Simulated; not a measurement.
The gradient vanishes at this geometry of HfI4 (point group D4h).

```xyz
5

Hf     0.0000     0.0000     0.0000
I      2.7391     0.0000     0.0000
I      0.0000     2.7391     0.0000
I     -2.7391     0.0000     0.0000
I      0.0000    -2.7391     0.0000
```
Charge 0, spin multiplicity 1.

Problem. A frequency calculation with PBE0-D3(BJ)/def2-TZVP with def2 ECPs, restricted follows. What does it show?

Solution. First-order saddle, 48i cm⁻¹. Harmonic wavenumbers (cm⁻¹): 48i, 36, 68, 68, 84, 135 (the lowest ones). The lowest imaginary mode moves mainly I2, I3, I4, I5. Stepping along it and relaxing lowers the energy by 47.1 kcal/mol: the bonds are kept, in a shape that is tetrahedral (that point against this one: Hf–I 2.68 against 2.74 Å; sorted bond angles differing by up to 71°), and the point group is then Td (minimum). The finite-difference Hessian keeps the D3 coordination weights fixed. Spin–orbit coupling is left out, which matters for heavy atoms.
